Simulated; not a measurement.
Relaxation of AlF₃H (5 atoms, charge 0, multiplicity 2), to a largest force component of 0.03 eV/Å in at most 50 steps.

These are results of UHF/def2-SVP, not measurements.

```xyz
5
Properties=species:S:1:pos:R:3
Al 0.000 0.046 -0.324
H 0.000 -0.021 2.445
F 1.418 -0.017 -1.162
F -1.418 -0.017 -1.162
F 0.000 0.008 3.353
```

Question: Where does it end, and by what steps?

Answer: The run ended unconverged. After 49 steps the energy has fallen by 0.601 eV; F5 moved furthest, 1.55 Å. Joined: Al1–F5 (3.68 → 2.12 Å).

```tsv
step	energy less start (eV)	largest force component (eV/Å)	accepted
0	0.0000	0.606	yes
2	-0.0528	0.409	yes
4	-0.0225	1.374	no
6	-0.0716	0.111	yes
8	-0.0759	0.099	yes
10	-0.0882	0.147	yes
12	0.0971	4.504	no
14	-0.1142	0.322	yes
16	-0.1197	0.172	yes
18	-0.1254	1.524	no
20	-0.1430	0.315	yes
22	-0.1678	0.411	yes
24	-0.1902	0.260	yes
26	-0.2005	0.539	yes
28	-0.2353	0.675	yes
30	-0.3016	1.192	yes
32	-0.3927	0.413	yes
34	-0.4536	0.083	yes
36	-0.4576	1.479	no
38	-0.4734	1.139	yes
40	-0.4908	0.084	yes
42	-0.3511	2.996	no
44	-0.5208	0.340	yes
46	-0.5703	0.254	yes
48	-0.5864	0.492	yes
49	-0.6012	0.472	yes
```

```xyz
5
Properties=species:S:1:pos:R:3
Al -0.112 -0.548 -0.219
H 0.465 0.029 2.310
F 1.361 0.225 -0.110
F -1.412 0.372 -0.671
F -0.301 -0.079 1.839
```

Run time: 37 s on 1 thread of Arm Neoverse V1 (shared host), peak memory 0.12 GiB.
